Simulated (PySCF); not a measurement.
C₆ coefficients of unlike pairs at PBE

Calculated with PySCF 2.14 from the dipole response of each species, C₆(A,B) = (3/π) ∫ α_A(iu) α_B(iu) du, in atomic units, from isotropic polarisabilities. For ions this is the dispersion term alone; charge-induced terms of lower order in 1/R come first.

| species | configuration | basis | relativity | α (bohr³) | C₆ (like pair) |
| --- | --- | --- | --- | --- | --- |
| O(3+) | [He] 2s2 2p1 (2P) | aug-cc-pVQZ with one added diffuse shell each of s, p, d, f, g type (7s6p5d4f3g) | none | 1.351 | 1.261 |
| At | [Xe] 4f14 5d10 6s2 6p5 (2P) | aug-cc-pVQZ-PP with one added diffuse shell each of s, p, d, f, g type with ECP60MDF (8s8p6d4f3g) | core potential | 42.01 | 519.0 |
| P(3+) | [Ne] 3s2 (1S) | aug-cc-pV(Q+d)Z with one added diffuse shell each of s, p, d, f, g type (8s7p6d4f3g) | none | 6.681 | 16.79 |
| Se(2+) | [Ar] 3d10 4s2 4p2 (3P) | aug-cc-pwCVDZ-PP with ECP10MDF (6s5p4d1f) | core potential | 9.375 | 43.50 |

Q: Estimate C₆ for P(3+) with O(3+).

A: The integral gives 4.371. The combination rule 2 C_A C_B / (C_A α_B/α_A + C_B α_A/α_B) gives 4.396 and the geometric mean 4.600.

No spin-orbit coupling is included.

The other pairs:

| pair | C₆ |
| --- | --- |
| Se(2+), O(3+) | 7.269 |
| Se(2+), P(3+) | 26.78 |
| Se(2+), At | 147.0 |
| At, O(3+) | 23.84 |
| P(3+), At | 92.96 |
